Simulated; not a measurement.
All-electron atom: Bh10+ in [Rn] 5f11.

Method: scalar-relativistic Kohn-Sham, MS2 meta-GGA, spin-unpolarised, spherical densities, finite nucleus; meta-GGA in the generalised Kohn-Sham scheme; Fermi nuclear charge, rms radius 5.97 fm (estimated from 0.836 A^(1/3) + 0.57 fm); computed with a radial shooting solver on a logarithmic mesh with Libxc functionals.

Energy parts (eV):
part                       energy
total                 -1127963.95
kinetic                1439042.00
electron-nucleus      -2941786.60
Hartree                 391536.94
exchange-correlation    -16756.29

Orbitals (lengths in bohr, moments of r in powers of bohr; <r^-3> diverges for s and p1/2):
| orbital | occ. | eigenvalue (eV) | <r^4> | <r> | <r^-3> |
|---|---|---|---|---|---|
| 1s | 2 | -170120.8 | 8.304e-08 | 0.01069 | - |
| 2s | 2 | -34020.34 | 0.00001042 | 0.04481 | - |
| 2p | 6 | -26394.49 | 0.00001160 | 0.04411 | 93240 |
| 3s | 2 | -9124.640 | 0.0003682 | 0.1164 | - |
| 3p | 6 | -7072.819 | 0.0005117 | 0.1247 | 24050 |
| 3d | 10 | -5701.961 | 0.0004079 | 0.1146 | 2255 |
| 4s | 2 | -2657.724 | 0.006944 | 0.2488 | - |
| 4p | 6 | -1991.700 | 0.01071 | 0.2754 | 6836 |
| 4d | 10 | -1467.972 | 0.01306 | 0.2844 | 601.1 |
| 4f | 14 | -964.4551 | 0.01233 | 0.2718 | 140.5 |
| 5s | 2 | -775.3480 | 0.1044 | 0.4958 | - |
| 5p | 6 | -556.8946 | 0.1816 | 0.5664 | 1881 |
| 5d | 10 | -369.3199 | 0.3139 | 0.6403 | 145.6 |
| 5f | 11 | -194.7467 | 0.7755 | 0.7740 | 24.28 |
| 6s | 2 | -248.4727 | 1.710 | 1.003 | - |
| 6p | 6 | -186.5477 | 3.416 | 1.192 | 421.9 |
| 6d | 0 | -131.6693 | 7.690 | 1.454 | 28.10 |
| 7s | 0 | -115.4423 | 20.61 | 1.888 | - |

The highest occupied level is 6p at -186.55 eV. The density falls to 0.001 e/bohr^3 at r = 2.48 bohr.

The run behind this took 0.16 s of wall time on one thread (processor not recorded).
